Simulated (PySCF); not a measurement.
Se(OMe)(SeH) (CH4OSe2), SMILES CO[Se][SeH].

Coordinates come from a PBE0-D3(BJ)/def2-SVP optimisation. The structure was generated by enumeration, and PubChem lists no compound with its InChIKey, so it may never have been made. One conformer was computed; it need not be the lowest.

Two levels are set side by side: PBE/def2-TZVP (PySCF) and r2SCAN/def2-TZVP (PySCF). Same geometry, gas phase. Differences are taken from unrounded values.

```tsv
quantity	r2SCAN	PBE	PBE minus r2SCAN
orbital gap (eV)	3.81	3.40	-0.41
highest occupied level (eV)	-5.87	-5.60	0.27
lowest empty level (eV)	-2.06	-2.20	-0.14
dipole moment (D)	1.86	1.76	-0.10
mean polarisability (bohr³)	70.6	72.5	1.9
```

Rough cost on one machine, each run with all the roots and properties that it gave: r2SCAN against PBE about 3 times.
